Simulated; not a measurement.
Reactions of C2H10B2Si (`CB[SiH2]BC`).

Isolated molecules relaxed with PBE0-D4/def2-TZVP; ΔE leaves out vibrations. CCSD(T)/CBS is the MP2 limit (def2-TZVPP, def2-QZVPP) plus CCSD(T) − MP2 in def2-TZVPP, frozen cores. This one scheme is used for every species. Double bonds are as drawn, so ΔE can hold a change between cis and trans. For Br, Ge, Se outer-core shells are correlated without core-valence functions, which leaves a few kJ/mol of doubt a bond. Scalar relativity is left out up to krypton. Each species was taken in one conformer, which may not be the lowest.

Order these by ΔE at CCSD(T)/CBS, lowest first. (Estimate.)
A. `CB[SiH2]BC` + `[NH2][GeH3]` → `C[BH][GeH3]` + `CB[SiH2]N`
B. `CB[SiH2]BC` + `OC=[Se]` → `CBOC=[Se]` + `CB[SiH3]`
C. `CB[SiH2]BC` + `NC[SiH3]` → `CBNC[SiH3]` + `CB[SiH3]`
D. `CB[SiH2]BC` + H₂O → `CB[SiH2]O` + `BC`
E. `CB[SiH2]BC` + dimethyl ether → `CBCOC` + `CB[SiH3]`
F. `CB[SiH2]BC` + `C=N` → `C=NBC` + `CB[SiH3]`
G. `CB[SiH2]BC` → `CCBB[SiH3]`
H. `CB[SiH2]BC` + `CC/C=C\Br` → `CB/C=C/Br` + `CB[SiH2]CC`

C (-163.1 kJ/mol), B (-140.4 kJ/mol), F (-122.4 kJ/mol), D (-86.5 kJ/mol), H (-57.8 kJ/mol), A (-48.5 kJ/mol), E (-20.4 kJ/mol), G (+38.3 kJ/mol).

Largest T1 diagnostic: 0.017, for `CBOC=[Se]`.

Wall times of runs on species here (3 to 16 atoms): PBE0-D4/def2-TZVPP single point (20 runs), 0.2 to 4.1 s each; CCSD(T)/def2-TZVPP single point (20 runs), 0.3 s to 13 min each. They ran on 2 to 4 threads of various Arm Neoverse and Intel Xeon processors (where recorded). Some hosts were shared, so the times are rough. The program was a development build.
